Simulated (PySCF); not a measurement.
Molecule: Trimethylchlorosilane (C[Si](C)(C)Cl, C3H9ClSi).

Molfile (atoms numbered from 1):
```
C3H9ClSi
     RDKit          3D

 14 13  0  0  0  0  0  0  0  0999 V2000
   -0.5215    1.6479   -0.4991 C   0  0  0  0  0  0  0  0  0  0  0  0
    0.1020    0.1076    0.3583 Si  0  0  0  0  0  4  0  0  0  0  0  0
    1.6340   -0.5840   -0.4606 C   0  0  0  0  0  0  0  0  0  0  0  0
   -1.2357   -1.1889    0.5184 C   0  0  0  0  0  0  0  0  0  0  0  0
    0.6538    0.6746    2.2970 Cl  0  0  0  0  0  0  0  0  0  0  0  0
   -0.8167    1.4313   -1.5382 H   0  0  0  0  0  0  0  0  0  0  0  0
   -1.3959    2.0571    0.0297 H   0  0  0  0  0  0  0  0  0  0  0  0
    0.2590    2.4238   -0.5166 H   0  0  0  0  0  0  0  0  0  0  0  0
    2.0131   -1.4498    0.1036 H   0  0  0  0  0  0  0  0  0  0  0  0
    1.4169   -0.9122   -1.4898 H   0  0  0  0  0  0  0  0  0  0  0  0
    2.4324    0.1724   -0.5005 H   0  0  0  0  0  0  0  0  0  0  0  0
   -1.5758   -1.5217   -0.4757 H   0  0  0  0  0  0  0  0  0  0  0  0
   -2.1049   -0.7909    1.0637 H   0  0  0  0  0  0  0  0  0  0  0  0
   -0.8622   -2.0679    1.0654 H   0  0  0  0  0  0  0  0  0  0  0  0
  1  2  1  0
  2  3  1  0
  2  4  1  0
  2  5  1  0
  1  6  1  0
  1  7  1  0
  1  8  1  0
  3  9  1  0
  3 10  1  0
  3 11  1  0
  4 12  1  0
  4 13  1  0
  4 14  1  0
M  END
```

Spin–spin couplings on one PBE0-D3(BJ)/def2-SVP geometry, PySCF 2.14, gas phase, non-relativistic, equivalent pairs averaged (spin–dipole term only in couplings to heteroatoms); isotopes 13C, 1H, 29Si; basis pcJ-1.

How do the couplings (Hz) change with the functional? Times are CPU seconds on shared hosts with different chips, so compare them loosely.

Answers


| functional | functions | 1J(C1,H6) | 1J(C1,Si2) | 2J(H6,H7) | 2J(Si2,H6) | 2J(C1,C3) | core-s |
| --- | --- | --- | --- | --- | --- | --- | --- |
| HF | 233 | 153.5 | -99.6 | -30.4 | 18.1 | 5.8 | 37 |
| LDA | 233 | 101.1 | -34.1 | -9.1 | 2.6 | 4.2 | 21 |
| PBE | 233 | 119.5 | -44.6 | -13.3 | 4.2 | 4.9 | 29 |
| KT2 | 233 | 126.1 | -38.5 | -18.0 | 5.3 | 4.0 | 40 |
| B3LYP | 233 | 130.5 | -55.6 | -15.0 | 5.3 | 5.5 | 62 |
| PBE0 | 233 | 122.6 | -54.2 | -15.5 | 6.4 | 4.9 | 44 |
| B97-2 | 233 | 117.3 | -61.6 | -13.1 | 5.0 | 5.1 | 41 |
| BHandHLYP | 233 | 139.3 | -69.1 | -18.4 | 8.2 | 5.8 | 42 |
| CAM-B3LYP | 233 | 127.7 | -57.6 | -15.3 | 6.1 | 5.5 | 55 |

Hardware used for the timed runs behind this: one thread of Intel Xeon Platinum 8488C (where recorded). Some machines were shared with other jobs.
